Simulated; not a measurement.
The numbers below are computed, except where a source is named.
Th59+, 31 electrons, occupied as [Ar] 3d9 4s2 4p1 5p1 (not the ground configuration).

Code: a radial shooting solver on a logarithmic mesh with Libxc functionals. Model: scalar-relativistic Kohn-Sham, r2SCAN, spin-unpolarised, spherical densities, finite nucleus; meta-GGA in the generalised Kohn-Sham scheme; Fermi nuclear charge, rms radius 5.7848 fm.

Energy parts (hartree):
part                       energy
total                 -23385.6161
kinetic                27689.7234
electron-nucleus      -54502.2085
Hartree                 3736.1591
exchange-correlation    -309.2901

Orbitals (lengths in bohr, moments of r in powers of bohr):
| orbital | occ. | eigenvalue (hartree) | <r> | <r^2> |
|---|---|---|---|---|
| 1s | 2 | -4178.592 | 0.01410 | 0.0002786 |
| 2s | 2 | -883.8122 | 0.05908 | 0.004152 |
| 2p | 6 | -761.7917 | 0.05470 | 0.003664 |
| 3s | 2 | -313.4147 | 0.1495 | 0.02556 |
| 3p | 6 | -278.7460 | 0.1521 | 0.02678 |
| 3d | 9 | -249.2479 | 0.1373 | 0.02187 |
| 4s | 2 | -153.7821 | 0.2943 | 0.09748 |
| 4p | 1 | -140.6492 | 0.3054 | 0.1057 |
| 5p | 1 | -84.97870 | 0.5112 | 0.2935 |

The highest occupied level is 5p at -2312.4 eV. The density falls to 0.001 e/bohr^3 at r = 1.04 bohr. The electron density at the nucleus is 5.74e+06 e/bohr^3 (large components only).

Timing: the calculation behind this took 0.09 s of wall time on one thread (processor not recorded).
